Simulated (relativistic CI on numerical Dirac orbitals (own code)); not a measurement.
## Calculated levels, Og LV

Calculated at this level of theory: Dirac-Coulomb-Breit CI, KLI orbitals optimised for each configuration, model QED, unscaled Slater integrals (own radial code, finite nucleus).

Configuration list (outside the closed core [Kr] 4d10): 4f¹⁴5s²5p², 4f¹⁴5s²5p5d, 4f¹⁴5s5p³, 4f¹⁴5s²5d², 4f¹⁴5p⁴, 4f¹⁴5s²5p5f, 4f¹⁴5s5p²5d, 4f¹⁴5s²5p5g, 4f¹⁴5s²5f², 4f¹⁴5s5p²5f, 4f¹⁴5p²5d², 4f¹²5s²5p⁴, 4f¹⁴5s²5d5f, 4f¹⁴5s5p²5g, 4f¹⁴5s²5p6s, 4f¹⁴5s²5g². Levels of other configurations are missing.

The lowest level is 4f¹⁴5s²5p² ³P0, with 67 % of that term; Hund's rules for 4f¹⁴5s²5p² give ³P with J = 0, in agreement.

| No. | Configuration | Term | J | E (10³ cm⁻¹) | % | Next component (%) | Landé g | Lifetime (s) |
| --- | --- | --- | --- | --- | --- | --- | --- | --- |
| 1 | 4f¹⁴5s²5p² | ³P | 0 | 0.0 | 67 | 32 ¹S |  |  |
| 2 | 4f¹⁴5s²5p² | ³P | 1 | 3118.3 | 100 |  | 1.495 | 3.56e-09 |
| 3 | 4f¹⁴5s²5p² | ¹D | 2 | 3147.9 | 66 | 34 ³P | 1.163 | 6.08e-09 |
| 4 | 4f¹⁴5s5p³ | ³P° | 2 | 4135.9 | 49 | 24 ⁵S° | 1.507 | 1.50e-11 |
| 5 | 4f¹⁴5s5p³ | ¹P° | 1 | 4248.4 | 31 | 29 ³D° | 1.134 | 1.53e-13 |
| 6 | 4f¹⁴5s²5p5d | ³F° | 2 | 4655.0 | 75 | 20 ¹D° | 0.757 | 1.31e-11 |
| 7 | 4f¹⁴5s²5p5d | ³D° | 1 | 4786.6 | 50 | 31 ¹P° | 0.836 | 5.55e-14 |
| 8 | 4f¹⁴5s²5p5d | ³P° | 2 | 5232.0 | 47 | 35 ³D° | 1.287 | 6.33e-13 |
| 9 | 4f¹⁴5s²5p5d | ³F° | 3 | 5236.9 | 48 | 30 ¹F° | 1.107 | 7.78e-13 |
| 10 | 4f¹⁴5s5p²5d | ³D | 1 | 5675.6 | 48 | 34 ⁵F | 0.476 | 5.76e-12 |
| 11 | 4f¹⁴5s5p²5d | ³D | 2 | 5705.5 | 30 | 16 ³F | 1.112 | 5.49e-12 |
| 12 | 4f¹⁴5s5p²5d | ³D | 3 | 6231.5 | 38 | 17 ⁵D | 1.335 | 7.47e-13 |
| 13 | 4f¹⁴5s5p²5d | ³D | 2 | 6286.5 | 20 | 20 ³F | 1.109 | 9.18e-13 |
| 14 | 4f¹⁴5s²5p² | ³P | 2 | 6293.7 | 50 | 27 ¹D | 1.259 | 2.81e-12 |
| 15 | 4f¹⁴5s²5p² | ¹S | 0 | 6364.8 | 67 | 32 ³P |  | 2.90e-10 |
| 16 | 4f¹⁴5s²5p5f | ³G | 3 | 7076.6 | 73 | 19 ¹F | 0.818 | 5.04e-13 |
| 17 | 4f¹⁴5s²5p5f | ³F | 2 | 7129.8 | 45 | 32 ¹D | 0.882 | 5.03e-13 |
| 18 | 4f¹⁴5s5p³ | ³D° | 2 | 7205.1 | 50 | 47 ⁵S° | 1.555 | 4.31e-13 |
| 19 | 4f¹⁴5s²5p5f | ³D | 3 | 7256.0 | 53 | 30 ³F | 1.199 | 6.86e-13 |
| 20 | 4f¹⁴5s²5p5f | ³G | 4 | 7256.8 | 42 | 32 ¹G | 1.079 | 8.15e-13 |
| 21 | 4f¹⁴5s5p³ | ³D° | 3 | 7285.3 | 99 | 1 4f¹⁴5s²5p5d ³D° | 1.324 | 4.92e-13 |
| 22 | 4f¹⁴5s5p³ | ³P° | 0 | 7325.3 | 98 | 2 4f¹⁴5s²5p5d ³P° |  | 2.28e-13 |
| 23 | 4f¹⁴5s5p³ | ³S° | 1 | 7398.3 | 39 | 34 ³D° | 1.315 | 9.47e-14 |
| 24 | 4f¹⁴5s5p³ | ¹D° | 2 | 7398.3 | 74 | 15 ³D° | 1.093 | 9.04e-14 |
| 25 | 4f¹⁴5s5p³ | ³P° | 1 | 7407.5 | 47 | 26 ¹P° | 1.335 | 1.10e-13 |
| 26 | 4f¹⁴5s²5p5d | ³D° | 2 | 7890.6 | 51 | 22 ¹D° | 1.050 | 6.69e-14 |
| 27 | 4f¹⁴5s²5p5d | ³P° | 0 | 7907.1 | 97 | 2 4f¹⁴5s5p³ ³P° |  | 8.40e-14 |
| 28 | 4f¹⁴5s²5p5d | ³F° | 3 | 7909.5 | 51 | 36 ¹F° | 1.077 | 8.72e-14 |
| 29 | 4f¹⁴5s²5p5d | ³P° | 1 | 7912.4 | 56 | 38 ³D° | 1.090 | 8.10e-14 |
| 30 | 4f¹⁴5s5p²5f | ³F° | 2 | 8106.4 | 46 | 31 ⁵G° | 0.652 | 3.86e-13 |

Energies count from the lowest computed level; ° marks odd parity; lifetimes are radiative, by E1, M1, E2, M2 decay to levels of this space only.

The mean weight of the leading LS term, summed over parents, in these 30 levels is 57 %, and that of the leading jj configuration (from the same eigenvectors) 97 %, so jj coupling describes them better and the LS labels are nominal.

At this charge energies of transitions that change n are usually good to better than 1 %, and those within a shell (Δn = 0) to a few per cent.

LS names give the leading component of a level, which can be under half, so a name can repeat, a term be missing and a line seem to break the LS rules.

The run behind this took 0.9 s (wall time) on one thread (processor not recorded).
